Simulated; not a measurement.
Species: Rb3+. Configuration: [Ar] 3d10 4s2 4p4. Method: scalar-relativistic Kohn-Sham, BLYP, spin-polarised, spherical densities, finite nucleus; open shells are filled with parallel spins first (spin-orbit coupling, left out, can overturn this in heavy ions); Fermi nuclear charge, rms radius 4.2036 fm; computed with a radial shooting solver on a logarithmic mesh with Libxc functionals.

Local quantities along the radius. ELF = 1/(1 + alpha^2) is the electron localisation function; alpha = (tau - tau_W)/tau_unif compares the Pauli kinetic energy density with that of the uniform gas (summed over spins); 4 pi r^2 rho is in e/bohr; r v_xc is r times the local exchange-correlation potential of spin up (hartree bohr); s = |grad rho|/(2 (3 pi^2)^(1/3) rho^(4/3)) is the reduced gradient. tau is taken from the large components.

| r (bohr) | ELF | alpha | 4 pi r^2 rho | r v_xc | s |
|---|---|---|---|---|---|
| 0.002037 | 1.000 | 0.02018 | 1.945 | -0.1099 | 0.5353 |
| 0.002696 | 1.000 | 0.02092 | 3.176 | -0.1283 | 0.5037 |
| 0.003538 | 1.000 | 0.02230 | 5.038 | -0.1514 | 0.4842 |
| 0.004644 | 0.999 | 0.02460 | 7.836 | -0.1806 | 0.4744 |
| 0.006145 | 0.999 | 0.02843 | 12.02 | -0.2176 | 0.4737 |
| 0.008066 | 0.999 | 0.03450 | 17.61 | -0.2606 | 0.4825 |
| 0.01059 | 0.998 | 0.04472 | 24.69 | -0.3101 | 0.5016 |
| 0.01401 | 0.996 | 0.06375 | 32.94 | -0.3661 | 0.5343 |
| 0.01839 | 0.990 | 0.1001 | 40.45 | -0.4215 | 0.5814 |
| 0.02413 | 0.969 | 0.1785 | 45.34 | -0.4720 | 0.6451 |
| 0.03193 | 0.879 | 0.3711 | 45.69 | -0.5116 | 0.7191 |
| 0.04191 | 0.608 | 0.8035 | 41.94 | -0.5348 | 0.7493 |
| 0.05502 | 0.332 | 1.420 | 38.39 | -0.5522 | 0.6244 |
| 0.07279 | 0.349 | 1.366 | 40.95 | -0.6104 | 0.3696 |
| 0.09555 | 0.610 | 0.8000 | 49.78 | -0.7439 | 0.2908 |
| 0.1254 | 0.777 | 0.5358 | 55.59 | -0.8532 | 0.3907 |
| 0.1659 | 0.699 | 0.6565 | 48.47 | -0.8811 | 0.5579 |
| 0.2178 | 0.344 | 1.381 | 35.26 | -0.8420 | 0.5840 |
| 0.2859 | 0.312 | 1.484 | 32.24 | -0.8826 | 0.2756 |
| 0.3783 | 0.665 | 0.7095 | 38.56 | -1.099 | 0.2451 |
| 0.4965 | 0.778 | 0.5335 | 35.67 | -1.167 | 0.4429 |
| 0.6517 | 0.624 | 0.7754 | 21.39 | -1.060 | 0.7202 |
| 0.8554 | 0.247 | 1.747 | 9.853 | -0.8993 | 0.8511 |
| 1.132 | 0.363 | 1.326 | 6.343 | -0.9206 | 0.5273 |
| 1.486 | 0.789 | 0.5169 | 4.985 | -0.9848 | 0.6699 |
| 1.95 | 0.794 | 0.5099 | 2.541 | -0.8503 | 1.228 |
| 2.58 | 0.458 | 1.087 | 0.6557 | -0.6199 | 2.576 |
| 3.387 | 0.061 | 3.917 | 0.08210 | -0.4895 | 6.475 |
| 4.445 | 0.001 | 26.37 | 0.003893 | -0.2364 | 22.26 |

On this mesh the ELF has minima near r = 0.063, 0.25, 0.99 bohr, which separate the shells, and maxima near 0.13 (0.78), 0.50 (0.78), 1.7 (0.83).

Timing: the run behind this took 0.19 s of wall time on one thread of Arm Neoverse V2. The host was shared, so the time is rough.
